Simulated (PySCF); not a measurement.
GaBr₃, SMILES [Br][Ga]([Br])[Br]. Heavy atoms are numbered as in [Ga:1]([Br:2])([Br:3])[Br:4].

Geometry: B3LYP-D3(BJ)/def2-SVP. The isomer is the one that the SMILES or the coordinates give; other isomers of the formula were not compared.

These are PySCF with PBE/def2-TZVP values and carry that method's errors.

ESP charges are fitted to the potential on shells at 1.4 to 2.0 van der Waals radii. Atomic charges (e), one atom of each kind:

| atom | ESP fit | meta-Löwdin | Löwdin | IAO |
|---|---|---|---|---|
| Ga1 | [?] | 0.53 | -0.69 | 0.52 |
| Br2 | [?] | -0.18 | 0.23 | -0.17 |

Q: Fill in the missing entries. (An estimate is asked for; the answer gives what the named calculation found.)

A: 
- Ga1, ESP fit: 0.34
- Br2, ESP fit: -0.11
